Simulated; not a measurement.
Pa31+, 60 electrons, occupied as [Kr] 4d10 4f14. Calculated with a radial shooting solver on a logarithmic mesh with Libxc functionals: scalar-relativistic Kohn-Sham, LB94 model potential, spin-polarised, spherical densities, finite nucleus; Fermi nuclear charge, rms radius 5.6995 fm.

Normalised radial functions P(r) = r R(r), r in bohr:

| r | 4p | 4f |
|---|---|---|
| 0.0009274 | 0.0094 | 0.0000 |
| 0.001198 | 0.0141 | 0.0000 |
| 0.001547 | 0.0212 | 0.0000 |
| 0.002015 | 0.0323 | 0.0000 |
| 0.002603 | 0.0484 | 0.0000 |
| 0.003362 | 0.0722 | 0.0000 |
| 0.004378 | 0.1083 | 0.0000 |
| 0.005656 | 0.1587 | 0.0000 |
| 0.007306 | 0.2293 | 0.0001 |
| 0.009437 | 0.3242 | 0.0003 |
| 0.01229 | 0.4492 | 0.0008 |
| 0.01587 | 0.5906 | 0.0019 |
| 0.0205 | 0.7311 | 0.0048 |
| 0.0267 | 0.8298 | 0.0117 |
| 0.03449 | 0.8105 | 0.0271 |
| 0.04455 | 0.5969 | 0.0603 |
| 0.05801 | 0.1248 | 0.1306 |
| 0.07494 | -0.5073 | 0.2592 |
| 0.0968 | -1.0580 | 0.4768 |
| 0.126 | -1.1362 | 0.8113 |
| 0.1628 | -0.4705 | 1.2126 |
| 0.2103 | 0.7196 | 1.5850 |
| 0.2739 | 1.7636 | 1.7776 |
| 0.3538 | 1.9612 | 1.6646 |
| 0.457 | 1.3956 | 1.2719 |
| 0.595 | 0.6254 | 0.7371 |
| 0.7686 | 0.1730 | 0.3071 |
| 0.9929 | 0.0257 | 0.0809 |
| 1.293 | 0.0016 | 0.0109 |
| 1.67 | 0.0000 | 0.0007 |

4p: eigenvalue -1896.2 eV, 2 radial nodes at r = 0.0612, 0.181 bohr, <r> = 0.346 bohr, 90 % of the charge inside 0.499 bohr. 4f: eigenvalue -1222.1 eV, 0 radial nodes, <r> = 0.347 bohr, 90 % of the charge inside 0.531 bohr.

Cost: the run behind this needed 0.25 s on one thread (processor not recorded).
